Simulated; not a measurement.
Reaction (formal hydrolysis of the Si–N bond): `C=N[SiH](N)Cl` + H₂O → `N[SiH](O)Cl` + `C=N`

Gas-phase electronic energies from the program, PBE0-D4/def2-TZVP geometries. CCSD(T)/CBS adds triple-zeta CCSD(T) − MP2 to the extrapolated MP2 energy (def2 sets, frozen cores). This one scheme is used for every species. Functionals use def2-TZVPP. HSE06 is defined as in plane-wave codes. One conformer a species, not always the lowest.

`C=N[SiH](N)Cl`:

Z-matrix (Å, degrees):
```
Si
N 1 1.728
Cl 1 2.067 2 110.8
N 1 1.698 2 113.6 3 119.1
H 1 1.476 2 106.1 3 -118.8
C 2 1.256 1 128.2 3 3.0
H 4 1.007 1 120.1 2 -85.2
H 4 1.007 1 120.4 2 62.1
H 6 1.096 2 120.3 1 180.0
H 6 1.100 2 123.7 1 -0.1
```

H₂O:

Z-matrix (Å, degrees):
```
O
H 1 0.960
H 1 0.960 2 105.1
```

`N[SiH](O)Cl`:

Cartesian coordinates in Å:
```
N -0.118 -1.031 0.615
Si 0.329 0.282 -0.368
O -0.982 1.105 -0.883
Cl 1.560 1.420 0.824
H 0.473 -1.332 1.372
H -0.701 -1.774 0.266
H 1.066 -0.019 -1.609
H -1.627 1.350 -0.216
```

`C=N`:

Z-matrix (Å, degrees):
```
C
N 1 1.261
H 1 1.096 2 124.9
H 1 1.092 2 118.8 3 -180.0
H 2 1.021 1 111.0 3 -0.0
```

| level | ΔE (kJ/mol) | difference from CCSD(T)/CBS |
| --- | --- | --- |
| LDA (SPW92) | -55.8 | 2.5 |
| PBE-D4 | -54.3 | 4.0 |
| BLYP-D4 | -55.9 | 2.4 |
| r2SCAN-D4 | -60.8 | -2.5 |
| BHLYP-D4 | -60.7 | -2.4 |
| ωB97M-V | -61.1 | -2.8 |
| PBE | -58.6 | -0.3 |
| PBE0 | -60.0 | -1.7 |
| r2SCAN0 | -62.4 | -4.1 |
| HSE06 | -59.7 | -1.4 |
| HF/def2-TZVPP | -70.5 | -12.2 |
| MP2/def2-TZVPP | -57.9 | 0.4 |
| CCSD/def2-TZVPP | -63.9 | -5.6 |
| MP2/def2-QZVPP | -55.8 | 2.5 |
| HF/CBS(def2) | -70.2 | -11.9 |
| MP2/CBS(def2) | -54.3 | 4.0 |
| CCSD(T)/CBS | -58.3 | 0 |

Largest T1 diagnostic among the species: 0.012.

In def2-TZVPP, CCSD(T) changes the Hartree–Fock value by +8.6 kJ/mol (the triples alone add +2.1 kJ/mol) and MP2 changes it by +12.5 kJ/mol. At CCSD(T), def2-SVP lies −3.6 kJ/mol from the extrapolated value and def2-TZVPP −3.6 kJ/mol. Leaving LDA and LC-ωPBE aside and taking each functional with its dispersion term where it has one, the values, not all of them listed here, spread over 11.6 kJ/mol, from B97M-V to revPBE-D4.

CCSD(T)/CBS has its own doubt, a few kJ/mol and more with outer-core shells, so smaller differences from it don't rank the levels.

Wall times of runs on species here (3 to 10 atoms): BLYP-D4/def2-TZVPP single point (4 runs), 0.2 to 2.8 s each on 2 to 4 threads; PBE0-D4/def2-TZVPP single point (4 runs), 0.2 to 4.1 s each on 2 to 4 threads; LC-wPBE/def2-TZVPP single point, 2.3 s on 4 threads; B97M-V/def2-TZVPP single point (4 runs), 0.55 to 12 s each on 2 to 4 threads; MP2/def2-QZVPP single point (2 runs), 20 to 24 s each on 2 to 4 threads; PBE0-D4/def2-TZVP vibrational analysis (4 runs), 0.8 s to 2.2 min each on 2 to 4 threads. The processor was Arm Neoverse V2 (where recorded). Some hosts were shared with other jobs. The program was a development build.
